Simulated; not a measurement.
CH4BClOSn, SMILES `[Cl][SnH]1[CH2]B[O]1`, 9 atoms. The species carries charge 0 and has multiplicity 1. Correlated methods include outer-core shells of Sn, which these sets cover unevenly. Sn takes the def2 core potential. All runs use 4 threads of a server CPU on a shared host. Correlated methods freeze the cores.

(1) Give the basis size and wall time and peak host memory of each of these runs. RKS ωB97M-V/def2-QZVPP energy; RKS HSE06 (plane-wave form)-D4/def2-TZVPP energy; RHF-CCSD(T)/def2-SVP energy; RHF-MP2/def2-QZVPP energy; RKS PBE0-D4/def2-SVP energy; RKS PBE0-D4/def2-QZVPP energy; RKS r2SCAN0-D4/def2-TZVPP energy; direct RPA on PBE orbitals/def2-TZVPP energy; RKS PBE0-D4/def2-TZVP frequencies; RHF-CCSD(T)/def2-TZVPP energy; RKS ωB97M-V/def2-TZVPP energy and forces; RKS SPW92 (LDA)/def2-TZVPP energy. (An estimate is asked.)

Answers

(1) The calculation gave: Other jobs shared the machine, so times are rough.

```json
{"level": "RKS SPW92 (LDA)/def2-TZVPP", "job": "energy", "functions": "241", "wall time": "2.1 s", "peak host memory (GiB)": "0.32"}
{"level": "RKS PBE0-D4/def2-SVP", "job": "energy", "functions": "106", "wall time": "2.1 s", "peak host memory (GiB)": "0.24"}
{"level": "RKS HSE06 (plane-wave form)-D4/def2-TZVPP", "job": "energy", "functions": "241", "wall time": "4.7 s", "peak host memory (GiB)": "0.71"}
{"level": "RKS r2SCAN0-D4/def2-TZVPP", "job": "energy", "functions": "241", "wall time": "7 s", "peak host memory (GiB)": "0.7"}
{"level": "direct RPA on PBE orbitals/def2-TZVPP", "job": "energy", "functions": "241", "wall time": "8 s", "peak host memory (GiB)": "0.68"}
{"level": "RHF-CCSD(T)/def2-SVP", "job": "energy", "functions": "106", "wall time": "9 s", "peak host memory (GiB)": "0.54"}
{"level": "RKS PBE0-D4/def2-QZVPP", "job": "energy", "functions": "443", "wall time": "12 s", "peak host memory (GiB)": "1.7"}
{"level": "RKS ωB97M-V/def2-TZVPP", "job": "energy and forces", "functions": "241", "wall time": "16 s", "peak host memory (GiB)": "0.94"}
{"level": "RKS ωB97M-V/def2-QZVPP", "job": "energy", "functions": "443", "wall time": "22 s", "peak host memory (GiB)": "2"}
{"level": "RHF-MP2/def2-QZVPP", "job": "energy", "functions": "443", "wall time": "27 s", "peak host memory (GiB)": "2.5"}
{"level": "RHF-CCSD(T)/def2-TZVPP", "job": "energy", "functions": "241", "wall time": "3.1 min", "peak host memory (GiB)": "5.1"}
{"level": "RKS PBE0-D4/def2-TZVP", "job": "frequencies", "functions": "204", "wall time": "4.1 min", "peak host memory (GiB)": "0.62"}
```
